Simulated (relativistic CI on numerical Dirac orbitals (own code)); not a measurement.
Sensitivity of the levels of Cf IX to α and to the nuclear radius

These numbers are calculated, not measured: Dirac-Coulomb-Breit CI, orbitals from a KLI potential per configuration, derivatives by finite differences, unscaled Slater integrals, QED left out (own radial code, finite nucleus).

CI space (outside the closed core [Xe] 4f14 5d10 6p6): 5f4 6s2, 5f3 6s2 6d, 5f6, 5f3 6s2 7s, 5f2 6s2 7s2. Levels of other configurations are missing.

With x = (α/α₀)² − 1 an excitation energy changes as ω = ω₀ + qx; K = 2q/ω₀ is the relative enhancement. Terms are leading LS components, so labels can repeat. The field-shift factor is F = δν/δ⟨r²⟩ for the transition from the lowest level.

Lowest level 5f4 6s2 5I_4.

```tsv
Level	ω₀ (cm⁻¹)	q (cm⁻¹)	K	F (GHz/fm²)
5f4 6s2 5I_5	9523.4	10350	2.17	3.92
5f4 6s2 5I_6	17091.0	15300	1.79	6.17
5f4 6s2 5F_2	17668.0	-3716	-0.421	1.19
5f4 6s2 5I_7	22550.9	15390	1.37	6.88
5f4 6s2 5F_1	22610.0	7885	0.698	4.87
5f4 6s2 3G_4	23324.6	4043	0.347	4.01
5f4 6s2 5F_3	26659.3	8682	0.651	5.59
5f4 6s2 5I_8	26698.4	13660	1.02	6.96
5f4 6s2 5G_2	28170.8	7120	0.505	5.35
5f4 6s2 5G_3	29632.7	7294	0.492	5.58
5f4 6s2 5S_2	29708.4	10980	0.739	6.57
5f4 6s2 3K_6	32327.3	15360	0.95	8.16
5f4 6s2 3G_5	34197.7	12320	0.72	7.51
```

At this charge configurations can still be misplaced by up to about 7 % of their energy. Terms inside the open d or f shell come out 10 to 20 % too wide with unscaled integrals. Levels and lines within the n = 5 or 6 shells can be off by up to 10 % or somewhat more, and those that change n by about 2 %, since core polarisation is missing.
